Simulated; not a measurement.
Basis sets compared for mer-VBr3(THF)3 (C12H24Br3O3V). The state is a triplet with charge 0. Geometry PBE-D4/def2-SVP. The program on 4 threads of AMD EPYC 7R13 on a shared host and a share (37 GiB) of an NVIDIA H100 80GB HBM3; times are rough, and most runs start from earlier orbitals.

```
atom   x (Å)   y (Å)   z (Å)
 Br1  -0.399  -2.419   0.582
 Br2   0.265   2.164  -1.259
 Br3  -0.565  -1.075  -2.876
  C4  -0.539   1.501   1.988
  C5  -0.072   1.458   3.440
  C6   1.406   1.068   3.291
  C7   1.352   0.045   2.161
  C8   2.903   0.242  -1.491
  C9   4.156  -0.587  -1.735
 C10   3.552  -1.939  -2.130
 C11   2.379  -2.071  -1.166
 C12  -3.180  -0.771   0.080
 C13  -4.536  -0.136  -0.193
 C14  -4.273   0.574  -1.527
 C15  -2.871   1.137  -1.330
 O16   0.258   0.491   1.317
 O17   1.956  -0.691  -0.884
 O18  -2.209   0.208  -0.402
 V19  -0.125  -0.238  -0.634
 H20  -1.606   1.248   1.837
 H21  -0.334   2.474   1.489
 H22  -0.223   2.425   3.958
 H23  -0.623   0.675   4.004
 H24   2.009   1.950   2.990
 H25   1.847   0.648   4.216
 H26   2.263  -0.003   1.535
 H27   1.108  -0.983   2.508
 H28   3.024   1.095  -0.798
 H29   2.463   0.625  -2.436
 H30   4.801  -0.142  -2.518
 H31   4.757  -0.679  -0.805
 H32   3.180  -1.902  -3.175
 H33   4.259  -2.787  -2.045
 H34   1.512  -2.614  -1.582
 H35   2.659  -2.532  -0.197
 H36  -2.955  -0.971   1.145
 H37  -3.038  -1.716  -0.485
 H38  -5.345  -0.891  -0.243
 H39  -4.797   0.597   0.599
 H40  -4.272  -0.162  -2.358
 H41  -5.011   1.364  -1.766
 H42  -2.268   1.182  -2.255
 H43  -2.866   2.138  -0.851
```

Single mean-field runs in def2-SVP, def2-TZVP are fitted with def2-universal-jkfit.

Binding counts from free atoms (Br doublet, C triplet, O triplet, V quartet, H doublet) in the same basis, without a counterpoise term.

| level | functions | energy (Eh) | HOMO (eV) | LUMO (eV) | binding per atom (eV) | wall time |
| --- | --- | --- | --- | --- | --- | --- |
| PBE-D4/def2-SVP | 457 | -9360.2942 | -4.00 | -3.51 | – | 4.7 s |
| PBE0-D4/def2-SVP | 457 | -9360.6648 | -6.26 | -2.67 | 4.24 | 8 s |

(1) Estimate the rows for PBE-D4/def2-TZVP (with forces), PBE0-D4/def2-TZVP.

## Answers

(1) 
| level | functions | energy (Eh) | HOMO (eV) | LUMO (eV) | binding per atom (eV) | wall time |
| --- | --- | --- | --- | --- | --- | --- |
| PBE-D4/def2-TZVP (with forces) | 798 | -9362.1106 | -4.14 | -3.68 | – | 7.5 s |
| PBE0-D4/def2-TZVP | 798 | -9362.4664 | -6.37 | -2.73 | – | 14 s |
